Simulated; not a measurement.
`NC(=S)[SiH2][SiH3]` + `CC(O)[O][AlH2]` → `[AlH2][O][SiH2][SiH3]` + `CC(O)C(N)=S`  (formal exchange of groups at the Si–C bond)

Isolated molecules relaxed with PBE0-D4/def2-TZVP; ΔE leaves out vibrations. CCSD(T)/CBS adds triple-zeta CCSD(T) − MP2 to the extrapolated MP2 energy (def2 sets, frozen cores). Functionals use def2-TZVPP. B3LYP here is the variant with VWN-RPA as its local correlation; programs differ in this. One conformer a species, not always the lowest.

| level | ΔE (kJ/mol) | difference from CCSD(T)/CBS |
| --- | --- | --- |
| B3LYP-D4 | -135.2 | 5.3 |
| ωB97X-V | -137.1 | 3.4 |
| ωB97M-V | -136.3 | 4.2 |
| B2PLYP | -140.6 | -0.1 |
| PBE | -120.2 | 20.3 |
| HF/def2-TZVPP | -158.8 | -18.3 |
| SCS-MP2/def2-TZVPP | -146.1 | -5.6 |
| HF/CBS(def2) | -160.7 | -20.2 |
| MP2/CBS(def2) | -146.7 | -6.2 |
| CCSD/CBS(def2) | -145.2 | -4.7 |
| CCSD(T)/CBS | -140.5 | 0 |

Largest T1 diagnostic among the species: 0.017.

From PBE to PBE0 (25 % exact exchange), in def2-TZVPP and without D4, ΔE moves by −10.7 kJ/mol. In def2-TZVPP, CCSD(T) changes the Hartree–Fock value by +19.5 kJ/mol (the triples alone add +4.7 kJ/mol) and MP2 changes it by +13.3 kJ/mol.

CCSD(T)/CBS has its own doubt, a few kJ/mol and more with outer-core shells, so smaller differences from it don't rank the levels.

Wall-clock times of runs on species here (11 to 13 atoms): PBE0-D4/def2-TZVPP single point (4 runs), 2.1 to 4.8 s each on 2 to 4 threads, plus one NVIDIA H100 GPU for one of the runs; PBE0-D4/def2-TZVP vibrational analysis (3 runs), 2.4 to 3.6 min each on 4 threads. They ran on various AMD EPYC and Arm Neoverse processors. The hosts and some GPUs were shared, and the program was a development build.
